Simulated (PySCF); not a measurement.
Isomers of C8H18N2.

All values: PBE0/pcSseg-1 (PySCF) at PBE0-D3(BJ)/def2-SVP geometries, gas phase, one conformer each.

Question: Rank by the highest Hirshfeld charge on any atom, lowest value first.
A. `[CH3:1]/[C:2](=[N:3]\[N:4]([CH3:5])[CH3:6])[C:7]([CH3:8])([CH3:9])[CH3:10]` with C2–N3–N4–C5 -77°
B. `[CH3:1][CH2:2][C@@H:3]([CH3:4])[N:5]1[CH2:6][CH2:7][CH2:8][N:9]1[CH3:10]` with C1–C2–C3–C4 175°, C2–C3–N5–C6 -62°, C3–N5–C6–C7 -143°, N5–C6–C7–C8 31°, C6–C7–C8–N9 -38°, C7–C8–N9–C10 -90°
C. `[CH3:1][NH:2][N:3]([CH:4]1[CH2:5][CH2:6]1)[C:7]([CH3:8])([CH3:9])[CH3:10]` with C1–N2–N3–C4 -97°, N2–N3–C4–C5 75°
D. `[CH2:1]=[N:2][N:3]([CH2:4][CH2:5][CH3:6])[C:7]([CH3:8])([CH3:9])[CH3:10]` with C1–N2–N3–C4 10°, N2–N3–C4–C5 -88°, N3–C4–C5–C6 176°

Answer: B (+0.046 e), D (+0.070 e), A (+0.086 e), C (+0.100 e).

All values together:

| SMILES | μ (D) | HOMO (eV) | LUMO (eV) | lowest IAO charge (e) | highest IAO charge (e) | lowest Hirshfeld charge (e) | highest Hirshfeld charge (e) |
| --- | --- | --- | --- | --- | --- | --- | --- |
| C/C(=N\N(C)C)C(C)(C)C | 1.32 | -5.69 | 0.27 | -0.450 (C) | +0.162 (H) | -0.125 (C) | +0.086 (C) |
| C=NN(CCC)C(C)(C)C | 1.86 | -5.82 | 0.57 | -0.419 (C) | +0.153 (H) | -0.126 (C) | +0.070 (C) |
| CC[C@H](C)N(NC)C1CC1 | 1.24 | -6.28 | 1.41 | -0.428 (C) | +0.219 (H) | -0.128 (C) | +0.098 (H) |
| CC(C)/C=N\NC(C)(C)C | 1.76 | -6.08 | 0.43 | -0.423 (C) | +0.219 (H) | -0.128 (C) | +0.102 (H) |
| CNN(C1CC1)C(C)(C)C | 1.07 | -6.07 | 1.45 | -0.426 (C) | +0.224 (H) | -0.130 (C) | +0.100 (H) |
| CNN(CC(C)C)C1CC1 | 1.37 | -6.38 | 1.52 | -0.408 (C) | +0.215 (H) | -0.122 (C) | +0.096 (H) |
| CC[C@@H](C)N1CCCN1C | 1.04 | -5.45 | 1.34 | -0.429 (C) | +0.149 (H) | -0.129 (C) | +0.046 (H) |

Conformers: `[CH3:1]/[C:2](=[N:3]\[N:4]([CH3:5])[CH3:6])[C:7]([CH3:8])([CH3:9])[CH3:10]` with C2–N3–N4–C5 -77°; `[CH2:1]=[N:2][N:3]([CH2:4][CH2:5][CH3:6])[C:7]([CH3:8])([CH3:9])[CH3:10]` with C1–N2–N3–C4 10°, N2–N3–C4–C5 -88°, N3–C4–C5–C6 176°; `[CH3:1][CH2:2][C@H:3]([CH3:4])[N:5]([NH:6][CH3:7])[CH:8]1[CH2:9][CH2:10]1` with C1–C2–C3–C4 -171°, C2–C3–N5–N6 69°, C3–N5–N6–C7 -141°, C3–N5–C8–C9 142°; `[CH3:1][CH:2]([CH3:3])/[CH:4]=[N:5]\[NH:6][C:7]([CH3:8])([CH3:9])[CH3:10]` with C1–C2–C4–N5 -73°, C4–N5–N6–C7 -161°; `[CH3:1][NH:2][N:3]([CH:4]1[CH2:5][CH2:6]1)[C:7]([CH3:8])([CH3:9])[CH3:10]` with C1–N2–N3–C4 -97°, N2–N3–C4–C5 75°; `[CH3:1][NH:2][N:3]([CH2:4][CH:5]([CH3:6])[CH3:7])[CH:8]1[CH2:9][CH2:10]1` with C1–N2–N3–C4 -148°, N2–N3–C4–C5 67°, N3–C4–C5–C6 -173°, N2–N3–C8–C9 -87°; `[CH3:1][CH2:2][C@@H:3]([CH3:4])[N:5]1[CH2:6][CH2:7][CH2:8][N:9]1[CH3:10]` with C1–C2–C3–C4 175°, C2–C3–N5–C6 -62°, C3–N5–C6–C7 -143°, N5–C6–C7–C8 31°, C6–C7–C8–N9 -38°, C7–C8–N9–C10 -90°.

Run times: 7 timed runs behind this (PBE0/pcSseg-1 NMR shielding; inputs of 28 atoms) needed 57 s to 2 min of wall time each (median 69 s), on one thread of various AMD EPYC and Arm Neoverse processors. The hosts were shared, so the times are rough.
